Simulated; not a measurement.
# Reading a saddle point

A first-order saddle point of SiN$_{2}$H$_{6}$O$_{2}$, singlet, PBE0-D4/def2-TZVP, with one imaginary mode of 1258i cm⁻¹:

```
11
angstrom
Si -0.4686 -0.0354 0.0122
N 1.3205 0.4545 0.1622
N 0.0277 -1.4748 0.6035
H 1.2415 -0.6816 0.5621
O -0.9628 0.1847 -1.5453
O -1.3491 1.0553 0.8600
H 1.8625 0.6133 -0.6766
H 1.5511 1.1464 0.8633
H -0.4597 -2.2904 0.9274
H -0.8406 -0.5870 -2.1012
H -1.9223 1.6149 0.3324
```

Computed with an electronic-structure code (basis: def2-TZVPP and def2-QZVPP); correlated methods freeze the cores. Extrapolation: Hartree–Fock as exp(−7.88 √X), correlation as X^−2.97.

(1) Which contacts change along the imaginary mode, and what lies on either side? (Judge from chemistry; the calculation decides.)

(2) Which side is lower, and how far does the saddle lie above each? (Judge from chemistry; the value comes from the calculation.)

No T1 diagnostic of these runs exceeds 0.013.

Answers

(1) Computed: The step is SiN₂H₆O₂ ([NH2][Si]([NH2])([OH])[OH]) → SiNH₃O₂ ([NH][Si]([OH])[OH]) + NH₃ (still joined by a long Si–N bond), with the molecules in contact on both sides. Shortening one way: N2–H4; lengthening the same way: Si1–N2, N3–H4.
| pair | one side (Å) | saddle (Å) | other side (Å) |
| --- | --- | --- | --- |
| N2–H4 | 3.02 | 1.21 | 1.02 |
| Si1–N2 | 1.70 | 1.86 | 1.92 |
| N3–H4 | 1.00 | 1.45 | 2.37 |

(2) Computed: The side with Si1–N2, N3–H4 short is lower by 43.05 kcal/mol; the saddle lies 52.23 kcal/mol above it and 9.18 kcal/mol above the other (CCSD(T) at an estimated basis limit (MP2 extrapolated from triple and quadruple zeta, plus CCSD(T) − MP2 in triple zeta); electronic energies).

Labels in which every atom is bracketed show which atoms are joined, not bond orders.

For scale, one of the runs: CCSD(T)/def2-TZVPP, 250 basis functions, launched by `dft run in.yaml --threads 8 --pin off --events-out ev --progress --plain --max-ram 19148MiB`. Time: 120 s of wall clock on 8 CPU threads of an Arm Neoverse V1; the host was shared. Peak host memory: 5.6 GiB.
